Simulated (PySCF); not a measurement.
An unknown is described by computed data only.

Elements present: C, F and H. Monoisotopic mass: 122.0343 u.

* Rotational structure: rotational constants A, B, C: 3.601, 1.566, 1.383 GHz [GFN2-xTB]
* 13C NMR: chemical shifts (computed TMS as zero) by class: 135.1 (1 C), 134.2 (1 C), 114.8 (1 C), 20.8 (1 C), 9.6 (1 C) ppm [GIAO PBE0/pcSseg-1]
* NMR, other nuclei: isotropic shieldings of nuclei other than C and H, by class: 254 (3 F) ppm [GIAO PBE0/pcSseg-1]
* Triplet: lowest triplet excitation (Tamm–Dancoff): 4.45 eV [TDA CAM-B3LYP/def2-SVPD]
* 1H NMR: chemical shifts (computed TMS as zero) by class: 6.21 (1 H), 6.04 (1 H), 1.98 (1 H), 1.60 (1 H), 1.49 (1 H) ppm [GIAO PBE0/pcSseg-1]
* UV, strongest line: among the 8 lowest singlet transitions: S2 at 7.40 eV (168 nm, f = 0.443) [TDDFT CAM-B3LYP/def2-SVPD]

Gas-phase values; electronic properties from PySCF, density fitting. Levels stand in brackets. Isolated species at its GFN2-xTB geometry, gas phase. NMR classes are plain means over equivalent atoms (diastereotopic ones count apart unless rotation or inversion swaps them), as if these changed places fast.

**Question.** Which formula fits the mass and the elements?

**Answer.** C5H5F3 (calculated 122.0343). No other formula that holds each of these elements comes within 0.0003 u with a fitting electron parity and a possible valence count.

**Question.** Give a SMILES that accounts for the data.

**Answer.** Numbering: `[CH2:1]=[C:2]1[CH2:3][C@H:4]1[C:5]([F:6])([F:7])[F:8]`. Its formula, C5H5F3, gives 2 degrees of unsaturation: 1 ring and 1 π bond in the structure found. 5 carbons fall into 5 classes; from least to most shielded: CF3 carbon [C5] (135.1 ppm), fully substituted alkene carbon [C2] (134.2 ppm), terminal =CH2 carbon [C1] (114.8 ppm), allylic carbon [C4] (20.8 ppm), allylic carbon [C3] (9.6 ppm). Hydrogen classes from least to most shielded: 1 H on a terminal =CH2 carbon, C1 (6.21 ppm), 1 H on a terminal =CH2 carbon, C1 (6.04 ppm), 1 H on an allylic carbon, C4 (1.98 ppm), 1 H on an allylic carbon, C3 (1.60 ppm), 1 H on an allylic carbon, C3 (1.49 ppm). The other shieldings belong to: 254 ppm, fluorine of a CF3 group [F6/F7/F8]. The optimised geometry has point group C1 and is an asymmetric top. Structure: `C=C1C[C@H]1C(F)(F)F`. Computed isomers that give other values at the same levels: `C=C1[C@@H](F)[C@@H](F)[C@H]1F` (rotational constant A: 2.562 GHz; this holds for the one conformer computed); `CC#CCC(F)(F)F` (13C chemical shifts (computed TMS as zero) by class: 134.6 (1 C), 88.7 (1 C), 74.9 (1 C), 29.5 (1 C), 4.5 (1 C) ppm); `CC=C=CC(F)(F)F` (13C chemical shifts (computed TMS as zero) by class: 219.1 (1 C), 132.9 (1 C), 100.4 (1 C), 91.2 (1 C), 17.1 (1 C) ppm). The assignments are read from this structure; whether some other isomer fits the data as well wasn't checked. The mirror image fits equally.

The values belong to the conformer `[CH2:1]=[C:2]1[CH2:3][C@H:4]1[C:5]([F:6])([F:7])[F:8]`: C3–C4–C5–F6 32°.

Wall-clock times with 13 atoms in the input: PBE0/pcSseg-1 NMR shielding (3 runs), 17 to 23 s each; TDDFT CAM-B3LYP/def2-SVPD (2 runs), 74 s to 1.7 min each. They ran on one thread of Arm Neoverse N1 or Intel Xeon at 2.5 GHz (where recorded). The times give a sense of scale, and aren't a controlled comparison. Some hosts were shared with other jobs, which can slow a run.
